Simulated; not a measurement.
Task: The mean radii <r> (bohr) of the occupied orbitals of an atom or ion are listed with their occupations. All-electron calculation, scalar-relativistic Kohn-Sham, PW91, spin-unpolarised, spherical densities, finite nucleus; Fermi nuclear charge, rms radius of each element as measured or else 0.836 A^(1/3) + 0.57 fm. Program: a radial shooting solver on a logarithmic mesh with Libxc functionals.

orbital  occ.      <r>
1s          2  0.01124
2s          2  0.04712
2p          6  0.04576
3s          2   0.1222
3p          6   0.1295
3d         10   0.1187
4s          2   0.2615
4p          6   0.2876
4d         10   0.2969
4f         14   0.2850
5s          2   0.5252
5p          6   0.5997
5d         10   0.6880
6s          2    1.140
6p          6    1.453
5f         14   0.9396
7s          2    3.026
6d          1    2.446

Name the element and its charge.

Result: Z = 104, rutherfordium, charge +1: Rf+ in [Rn] 5f14 6d1 7s2. The 1s radius gives Z: for a bare nucleus <r> = (2 gamma + 1)/(2Z) with gamma = sqrt(1 - (Z/c)^2), 0.01107 bohr for Z = 104, and screening makes it slightly larger (0.01124 here). The occupations add up to 103, and the charge is Z minus that.

Cost: the calculation behind this needed 0.27 s of wall time on one thread (processor not recorded).
